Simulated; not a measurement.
# Molecular dynamics of LiLu$_{12}$

Input file:

```yaml
crystal:
  lattice:
    - [7.02, 0.0, 0.0]
    - [-5.265, 9.119248, 0.0]
    - [0.0, 0.0, 5.56335]
  atoms:
    - { symbol: Lu, position: [-0.00997143, -0.0054573, -0.00653014] }
    - { symbol: Lu, position: [0.15878883, 0.21568484, 0.50471606] }
    - { symbol: Lu, position: [0.01071205, 0.30622143, 0.00847367] }
    - { symbol: Lu, position: [0.16842809, 0.55441482, 0.47229896] }
    - { symbol: Lu, position: [0.04565437, 0.71586103, -0.00235841] }
    - { symbol: Lu, position: [0.17583057, 0.89858162, 0.49225998] }
    - { symbol: Lu, position: [0.51101986, 0.00901893, -0.01607444] }
    - { symbol: Lu, position: [0.6686463, 0.22150412, 0.48896648] }
    - { symbol: Lu, position: [0.44447982, 0.30299637, 0.0083536] }
    - { symbol: Lu, position: [0.66905144, 0.55622856, 0.46868912] }
    - { symbol: Lu, position: [0.49449193, 0.6551784, -0.03030241] }
    - { symbol: Lu, position: [0.65895573, 0.88351583, 0.48097261] }
    - { symbol: Li, position: [0.83762232, 0.45450984, 0.89275782] }
basis:
  ecutwfc: 420.0
kpoints:
  mp_grid: { grid: [3, 2, 3] }
hamiltonian:
  xc: pbe
  dispersion: d3bj
scf:
  occupations: { method: fermi_dirac, width: 0.15 }
  lower_state_search: "off"
md:
  timestep: 1
  n_steps: 100
  ensemble: nvt_langevin
  temperature: 600.0
  initial_velocities: maxwell_boltzmann
  seed: 36347
  friction: 0.05
```

Run as:

```bash
$ dft run input.yaml --threads 4 --pin off --max-ram 10240MiB --backend cpu --events-out ev --progress --plain --runs-dir out
```

It starts from a partly relaxed structure (largest force component 0.07 eV/Å).

Output, in part (step lines):

```
md step     0: t =     0.00 fs  T =   553.8 K  F+E_penalty+E_count = -176997.26709920 eV  E_kin = 0.930672 eV  (11 SCF iters)
[... lines left out ...]
```

The steps, from the saved trajectory:

```csv
time (fs),T (K),potential energy less start (eV)
0,554,0.000
3,672,0.006
6,553,0.020
9,497,0.035
12,532,0.050
15,488,0.070
18,408,0.090
21,541,0.108
24,569,0.126
27,525,0.138
30,580,0.151
33,527,0.162
36,474,0.170
39,509,0.182
42,601,0.200
45,647,0.228
48,529,0.276
51,555,0.316
54,501,0.346
57,360,0.372
60,407,0.393
63,471,0.409
66,578,0.427
69,528,0.431
72,473,0.433
75,391,0.428
78,389,0.426
81,509,0.434
84,536,0.447
87,598,0.475
90,526,0.507
93,557,0.530
96,538,0.561
99,665,0.579
```

The run went to its last step. The mean temperature of the second half is 16 % below the set value. A run of 0.1 ps of so small a system gives no equilibrium averages. Limits of this set-up: coarse k mesh, a small cell, in which the defect meets its images, a typed lattice constant that wasn't relaxed here.

Mean squared displacements from the first frame to the last, about the centre of mass: Lu 0.02 Å², Li 0.09 Å².

Last frame:

```xyz
13
Lattice="7.0200 0.0000 0.0000 -5.2650 9.1192 0.0000 0.0000 0.0000 5.5633" Properties=species:S:1:pos:R:3
Lu 0.012 -0.022 -0.220
Lu -0.088 1.944 2.772
Lu -1.481 2.815 0.089
Lu -1.697 5.114 2.631
Lu -3.438 6.482 0.052
Lu -3.496 8.094 2.818
Lu 3.465 -0.033 -0.214
Lu 3.482 2.062 2.759
Lu 1.625 2.589 0.014
Lu 1.814 5.207 2.515
Lu 0.107 5.979 -0.267
Lu -0.009 8.034 2.618
Li 3.554 4.385 4.797
```

Time of the run: 22 min on 4 threads of Intel(R) Xeon(R) CPU @ 2.60GHz (Ice Lake), with other jobs on the host, peak memory 2.2 GiB.
